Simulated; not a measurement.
The numbers below are computed, except where a source is named.
All-electron atom: Po III in [Hg] 6p2. Level of theory: scalar-relativistic Kohn-Sham, LDA (Slater exchange, Perdew-Wang correlation), spin-unpolarised, spherical densities, point nucleus (a radial shooting solver on a logarithmic mesh with Libxc functionals).

Unscreened Slater integrals over Kohn-Sham orbitals (cm^-1).

integral    value
F0(6p,6p)   80070
F2(6p,6p)   43823
F0(6p,6s)   88051
G1(6p,6s)   54691
F0(6p,5d)   98066
F2(6p,5d)   31647
G1(6p,5d)   11608
G3(6p,5d)   10144
F0(6p,5p)  100720
F2(6p,5p)   24777
G0(6p,5p)  4248.7
G2(6p,5p)  5770.9
F0(6s,6s)  100370
F0(6s,5d)  118430
G2(6s,5d)   23980
F0(6s,5p)  123070
G1(6s,5p)  9882.4
F0(5d,5d)  169280
F2(5d,5d)   88905
F4(5d,5d)   59663
F0(5d,5p)  187470
F2(5d,5p)   95598
G1(5d,5p)  117270
G3(5d,5p)   73217
F0(5p,5p)  214360
F2(5p,5p)  115600

Derived for the open shells (J is the average intra-shell exchange parameter used in DFT+U). 6p: J = F2/5 = 8765 cm^-1.

Timing: the run behind this took 0.17 s of wall time on one thread of Arm Neoverse V2. The host was shared with other jobs, which can slow a run.
